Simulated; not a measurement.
Saddle point of CH₆ClFSi, singlet (CH₅ClSi ([CH3][SiH2][Cl]) + HF → CH₅FSi ([CH3][SiH2][F]) + HCl; bonds formed: Si1–F7, Cl2–H6; bonds broken: Si1–Cl2, H6–F7), PBE0-D4/def2-TZVP structure:

| atom | x (Å) | y (Å) | z (Å) |
| --- | --- | --- | --- |
| Si1 | -0.5100 | 0.1132 | -0.5294 |
| Cl2 | 1.7380 | 0.6775 | -1.3017 |
| H3 | -0.6511 | -0.5224 | -1.8601 |
| H4 | -1.8787 | 0.6291 | -0.2561 |
| C5 | 0.0322 | -0.9887 | 0.8554 |
| H6 | 0.9080 | 1.7995 | -0.3991 |
| F7 | -0.0265 | 1.9249 | 0.0534 |
| H8 | -0.8074 | -1.6271 | 1.1458 |
| H9 | 0.8778 | -1.6117 | 0.5657 |
| H10 | 0.3177 | -0.3944 | 1.7261 |

Energies are electronic, without zero-point energy. Barriers and step energies count from the start structure reached by relaxing down the imaginary mode; all methods use the PBE0-D4 structures, on which another method's saddle can fall below an end. Basis: def2-TZVPP, with def2-QZVPP for the basis limit; cores frozen in the correlated methods. B3LYP uses VWN-RPA correlation. Extrapolation: Hartree–Fock as exp(−7.88 √X), correlation as X^−2.97.

| method | barrier (eV) | step energy (eV) |
| --- | --- | --- |
| SPW92 | 0.830 | -0.220 |
| PBE-D4 | ? | -0.225 |
| BLYP-D4 | 1.194 | -0.341 |
| r2SCAN-D4 | ? | -0.318 |
| B97M-V | 1.320 | -0.377 |
| PBE0-D4 | 1.259 | -0.239 |
| B3LYP-D4 | 1.305 | -0.351 |
| r2SCAN0-D4 | 1.291 | -0.306 |
| BHLYP-D4 | 1.466 | -0.383 |
| CAM-B3LYP-D4 | 1.305 | -0.404 |
| wB97X-V | 1.323 | -0.335 |
| wB97M-V | 1.260 | -0.319 |
| B2PLYP | 1.356 | -0.375 |
| PBE-QIDH | ? | -0.279 |
| RPA on PBE | 1.368 | -0.406 |
| HF | 1.864 | -0.492 |
| MP2 | 1.372 | -0.310 |
| CCSD | 1.493 | -0.386 |
| CCSD(T) | 1.407 | -0.358 |

Task: Fill in the withheld barriers. (Judge from chemistry; the value comes from the calculation.)

Result: By the calculation: PBE-D4 1.102; PBE-QIDH 1.362; r2SCAN-D4 1.179 eV. Each is the energy of the saddle less that of the start structure, by the same method.

For comparison, the barrier by CCSD(T) at an estimated basis limit (MP2 extrapolated from triple and quadruple zeta, plus CCSD(T) − MP2 in triple zeta) is 1.383 eV.

The T1 diagnostic stays at or below 0.011.

Labels in which every atom is bracketed show which atoms are joined, not bond orders.

For scale, one of the runs: CCSD(T)/def2-TZVPP, 230 basis functions, launched by `dft run in.yaml --threads 4 --pin off --events-out ev --progress --plain --max-ram 9574MiB`. Time: 2.7 min of wall clock on 4 CPU threads of an AMD EPYC; the host was shared. Peak host memory: 3.8 GiB.
